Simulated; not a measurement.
Polarisability of the vanadium ion V4+, [Ar] 3d1, at imaginary frequency. Calculated with a radial shooting solver on a logarithmic mesh with Libxc functionals: scalar-relativistic Kohn-Sham, exchange-only LDA, spin-polarised, spherical densities, finite nucleus; open shells are filled with parallel spins first; Fermi nuclear charge, rms radius 3.6002 fm. Response by self-consistent Sternheimer equations with the Hartree and adiabatic exchange-only LDA kernel, the relativistic mass of each level held fixed and spin-orbit coupling left out.

| w (hartree) | alpha1(iw) (bohr^3) |
|---|---|
| 0.00266 | 1.468 |
| 0.0143 | 1.468 |
| 0.0360 | 1.468 |
| 0.0697 | 1.466 |
| 0.118 | 1.461 |
| 0.186 | 1.451 |
| 0.280 | 1.430 |
| 0.413 | 1.390 |
| 0.605 | 1.315 |
| 0.892 | 1.184 |
| 1.35 | 0.9741 |
| 2.12 | 0.6815 |
| 3.59 | 0.3700 |
| 6.94 | 0.1422 |
| 17.5 | 0.03304 |

Static values: alpha1 = 1.468 bohr^3 (0.2176 angstrom^3; uncoupled 2.165). C6 = 3.200, triple-dipole C9 = 3.389 atomic units. One-pole (London) frequency 4 C6 / (3 alpha1^2) = 1.979 hartree, against 1.997 for minus the highest occupied eigenvalue.

Time and hardware: the run behind this took 1.2 s on one thread (processor not recorded).
